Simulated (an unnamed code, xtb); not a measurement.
Ranking isomers of C4H3ClF4

7 gas-phase structures of C4H3ClF4, from a drawn sample of its isomers (lower ones may exist). Each was relaxed with GFN2-xTB; where two conformers were screened, the lower at r2SCAN-D4/def2-SVP is listed:

A. `F[C@H](Cl)/C=C/C(F)(F)F`, a singlet
B. `F/C(=C\C(F)(F)F)CCl`, a singlet
C. `C=C(Cl)[C@H](F)C(F)(F)F`, a singlet
D. `F[C@@H]1C[C@]1(Cl)C(F)(F)F`, a singlet
E. `F/C(=C/CCl)C(F)(F)F`, a singlet
F. `FC(F)/C=C\C(F)(F)Cl`, a singlet
G. `FC[C@H](Cl)C(F)=C(F)F`, a singlet

Make a reasoned guess at their ranking by r2SCAN-D4/def2-SVP single-point energy.

Calculated order at r2SCAN-D4/def2-SVP: A (0.0), B (0.4), C (3.1), E (5.6), D (8.1), F (9.5), G (24.4) kcal/mol. Less than 1 kcal/mol parts A and B, so the order within that pair means little.

Energies above the lowest of each column, in kcal/mol; the last columns are at B3LYP/def2-SVP geometries and were run for some of them only (a dash: not run or not comparable):

```csv
structure,GFN2-xTB,HF/STO-3G,r2SCAN-D4/def2-SVP,B3LYP/def2-SVP,CCSD(T)/def2-SVP + ΔMP2/def2-TZVPP
A,1.2,1.7,0.0,0.0,0.0
B,0.5,0.0,0.4,1.0,2.0
C,2.3,7.6,3.1,4.1,2.7
E,4.5,1.4,5.6,5.4,6.3
D,0.0,2.2,8.1,12.5,–
F,6.3,8.7,9.5,9.2,8.8
G,10.3,10.6,24.4,–,–
```

CCSD(T)/def2-SVP + ΔMP2/def2-TZVPP puts A lowest of those it was run on; GFN2-xTB picks D, HF/STO-3G picks B. Flexible structures stand in one conformer each, not always the lowest. B keeps a small imaginary mode. E keeps a small imaginary mode. Frequencies (GFN2-xTB) were run for A, B, C, E, F alone. ΔMP2 is the change of the MP2 energy from the smaller to the larger basis.

Over these structures GFN2-xTB departs from r2SCAN-D4/def2-SVP by 4.2 kcal/mol on average once a common shift is removed. The r2SCAN-D4/def2-SVP energy: about 2.1 s on a shared host (unnamed code).

Hardware for the timed runs behind this: 4 threads of Arm Neoverse V1. The machines were shared with other jobs. The unnamed code was a development build.
